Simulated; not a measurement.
U45+, 47 electrons, occupied as [Kr] 4d10 5s1 (not the ground configuration). Calculated with a radial shooting solver on a logarithmic mesh with Libxc functionals: scalar-relativistic Kohn-Sham, r2SCAN, spin-polarised, spherical densities, finite nucleus; open shells are filled with parallel spins first (spin-orbit coupling, left out, can overturn this in heavy ions); meta-GGA in the generalised Kohn-Sham scheme; Fermi nuclear charge, rms radius 5.8571 fm.

Normalised radial functions P(r) = r R(r), r in bohr:

r,4s up,5s up,5s down
0.002218,0.4918,0.3083,0.3102
0.002865,0.5482,0.3436,0.3457
0.003672,0.5931,0.3715,0.3738
0.004743,0.6187,0.3873,0.3896
0.006127,0.6085,0.3804,0.3827
0.007914,0.5442,0.3395,0.3415
0.01014,0.4120,0.2558,0.2573
0.0131,0.1898,0.1154,0.1161
0.01692,-0.1172,-0.0778,-0.0783
0.02186,-0.4732,-0.3009,-0.3027
0.02824,-0.7922,-0.4981,-0.5011
0.03618,-0.9352,-0.5807,-0.5841
0.04674,-0.7607,-0.4580,-0.4606
0.06038,-0.1865,-0.0823,-0.0826
0.07799,0.6408,0.4383,0.4411
0.09995,1.2673,0.7904,0.7951
0.1291,1.1829,0.6294,0.6325
0.1668,0.1407,-0.1429,-0.1451
0.2154,-1.3195,-0.9747,-0.9811
0.2783,-2.1664,-0.9451,-0.9479
0.3566,-1.8966,0.1646,0.1720
0.4606,-1.0027,1.4435,1.4520
0.595,-0.3084,1.6517,1.6446
0.7686,-0.0501,0.9083,0.9048
0.985,-0.0041,0.2592,0.2601
1.272,-0.0001,0.0318,0.0324
1.644,0.0000,0.0014,0.0015

4s up: eigenvalue -3237.3 eV, 3 radial nodes at r = 0.0155, 0.0642, 0.171 bohr, <r> = 0.302 bohr, 90 % of the charge inside 0.429 bohr. 5s up: eigenvalue -1760.4 eV, 4 radial nodes at r = 0.0154, 0.0630, 0.160, 0.346 bohr, <r> = 0.535 bohr, 90 % of the charge inside 0.741 bohr. 5s down (empty): eigenvalue -1749.6 eV, 4 radial nodes at r = 0.0154, 0.0630, 0.160, 0.346 bohr, <r> = 0.533 bohr, 90 % of the charge inside 0.741 bohr.

Time and hardware: the run behind this needed 0.11 s (wall time) on one thread (processor not recorded).
